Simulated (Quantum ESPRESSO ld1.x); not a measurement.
Am43+, 52 electrons, occupied as [Ar] 3d10 4s2 4p5 4d10 4f6 5f1 (not the ground configuration). All-electron calculation, scalar-relativistic Kohn-Sham, LDA (Slater exchange, VWN5 correlation), spin-polarised, spherical densities, point nucleus; open shells are filled with parallel spins first. Program: ld1.x of Quantum ESPRESSO 7.5.

Unscreened Slater integrals over Kohn-Sham orbitals (eV). They are taken over the spin-up orbitals.

\begin{tabular}{lr}
integral & value \\ \hline
F0(5f,5f) & 41.466 \\
F2(5f,5f) & 21.264 \\
F4(5f,5f) & 14.614 \\
F6(5f,5f) & 11.129 \\
F0(5f,4f) & 51.648 \\
F2(5f,4f) & 17.493 \\
F4(5f,4f) & 9.1732 \\
F6(5f,4f) & 6.0272 \\
G0(5f,4f) & 4.8517 \\
G2(5f,4f) & 6.8615 \\
G4(5f,4f) & 5.6387 \\
G6(5f,4f) & 4.5208 \\
F0(5f,4d) & 50.597 \\
F2(5f,4d) & 17.151 \\
F4(5f,4d) & 8.7201 \\
G1(5f,4d) & 3.6442 \\
G3(5f,4d) & 4.0753 \\
G5(5f,4d) & 3.5876 \\
F0(5f,4p) & 50.665 \\
F2(5f,4p) & 17.069 \\
G2(5f,4p) & 3.4370 \\
G4(5f,4p) & 3.3530 \\
F0(4f,4f) & 83.940 \\
F2(4f,4f) & 44.885 \\
F4(4f,4f) & 29.403 \\
F6(4f,4f) & 21.550 \\
F0(4f,4d) & 79.895 \\
F2(4f,4d) & 39.812 \\
F4(4f,4d) & 25.852 \\
G1(4f,4d) & 40.692 \\
G3(4f,4d) & 28.138 \\
G5(4f,4d) & 20.694 \\
F0(4f,4p) & 80.234 \\
F2(4f,4p) & 40.518 \\
G2(4f,4p) & 32.140 \\
G4(4f,4p) & 23.601 \\
F0(4d,4d) & 77.731 \\
F2(4d,4d) & 39.589 \\
F4(4d,4d) & 26.917 \\
F0(4d,4p) & 77.946 \\
F2(4d,4p) & 39.908 \\
G1(4d,4p) & 49.833 \\
G3(4d,4p) & 31.831 \\
F0(4p,4p) & 78.370 \\
F2(4p,4p) & 40.762 \\
\end{tabular}

Derived for the open shells (J is the average intra-shell exchange parameter used in DFT+U). 4p: J = F2/5 = 8.152 eV. 4f: F4/F2 = 0.655, F6/F2 = 0.480, J = (286 F2 + 195 F4 + 250 F6)/6435 = 3.723 eV. 5f: F4/F2 = 0.687, F6/F2 = 0.523, J = (286 F2 + 195 F4 + 250 F6)/6435 = 1.820 eV.

Run time: the run behind this needed 0.84 s on one thread (processor not recorded).
